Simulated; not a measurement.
The numbers below are computed, except where a source is named.
All-electron atom: Pr II in [Kr] 4d10 4f3 5p6 6s1 6p2 (not the ground configuration). Code: a radial shooting solver on a logarithmic mesh with Libxc functionals. Model: Dirac Kohn-Sham, PBE, spin-unpolarised, spherical densities, finite nucleus; open shells fill j = l - 1/2 first; Fermi nuclear charge, rms radius 4.8919 fm.

Unscreened Slater integrals over Kohn-Sham orbitals (eV). Large and small components are both included. Empty in this configuration: 4f7/2.

F0(6p1/2,6p1/2): 5.8929
F0(6p1/2,6s1/2): 6.3195
G1(6p1/2,6s1/2): 4.1662
F0(6p1/2,4f5/2): 7.6609
G2(6p1/2,4f5/2): 0.32286
F0(6p1/2,5p3/2): 7.3337
G2(6p1/2,5p3/2): 0.48884
F0(6p1/2,4f7/2): 7.6563
G4(6p1/2,4f7/2): 0.29904
F0(6s1/2,6s1/2): 6.9058
F0(6s1/2,4f5/2): 8.8860
G3(6s1/2,4f5/2): 0.43157
F0(6s1/2,5p3/2): 8.4309
G1(6s1/2,5p3/2): 0.73608
F0(6s1/2,4f7/2): 8.8795
G3(6s1/2,4f7/2): 0.43744
F0(4f5/2,4f5/2): 24.591
F2(4f5/2,4f5/2): 11.467
F4(4f5/2,4f5/2): 7.1483
F0(4f5/2,5p3/2): 16.946
F2(4f5/2,5p3/2): 6.3431
G2(4f5/2,5p3/2): 3.6224
G4(4f5/2,5p3/2): 2.7639
F0(4f5/2,4f7/2): 24.479
F2(4f5/2,4f7/2): 11.412
F4(4f5/2,4f7/2): 7.1132
G2(4f5/2,4f7/2): 11.395
G4(4f5/2,4f7/2): 7.1032
G6(4f5/2,4f7/2): 5.0966
F0(5p3/2,5p3/2): 14.453
F2(5p3/2,5p3/2): 7.8391
F0(5p3/2,4f7/2): 16.911
F2(5p3/2,4f7/2): 6.3693
G2(5p3/2,4f7/2): 3.6710
G4(5p3/2,4f7/2): 2.7953
F0(4f7/2,4f7/2): 24.369
F2(4f7/2,4f7/2): 11.359
F4(4f7/2,4f7/2): 7.0791
F6(4f7/2,4f7/2): 5.0791

The run behind this took 0.15 s of wall time on one thread (processor not recorded).
